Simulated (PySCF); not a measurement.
Relativistic effects on the NMR shieldings of Bromine Oxoborane (O=BBr, BBrO)

Numbering as in the mapped SMILES `[O:1]=[B:2][Br:3]`.

Level of theory for the GIAO shieldings: PBE0/pcJ-1 (dyall-v2z on Br), isolated molecule, finite nuclei, PBE0-D3(BJ)/def2-SVP geometry (PySCF 2.14 with density-fitted X2C routines).

Isotropic shieldings, Schrödinger Hamiltonian:
```csv
atoms,σ (ppm)
Br3,2746
O1,61.1
B2,83.5
```

Task: How do these values change with scalar relativity and with spin–orbit coupling?

Result: 
| atoms | place against the nearest atom past Zn | scalar change | spin change | σ, full (ppm) |
| --- | --- | --- | --- | --- |
| Br3 | itself | +18 | +292 | 3056 |
| O1 | 2 bonds away | +0.7 | +2.7 | 64.5 |
| B2 | bonded | -0.2 | +10.4 | 93.6 |

Scalar change: spin-free X2C less non-relativistic. Spin change: spin–orbit X2C less spin-free X2C; at a heavy nucleus it also holds the spin-dependent field terms, which shield all compounds of the element alike (a few ppm at F already).

Task: How much does spin–orbit coupling lower the total energy, and what happens to the HOMO–LUMO gap?

Result: With screened-nuclear spin–orbit coupling the energy falls by 2.1 eV, nearly all of it in the cores of the heavy atoms; the gap goes from 9.44 to 9.33 eV.

Cost: 3 timed runs behind this (PBE0/pcJ-1 Br:dyall-v2z NMR shielding; inputs of 3 atoms) took 11 to 41 s of wall time each, on one thread of Arm Neoverse N1. The hosts were shared with other jobs.
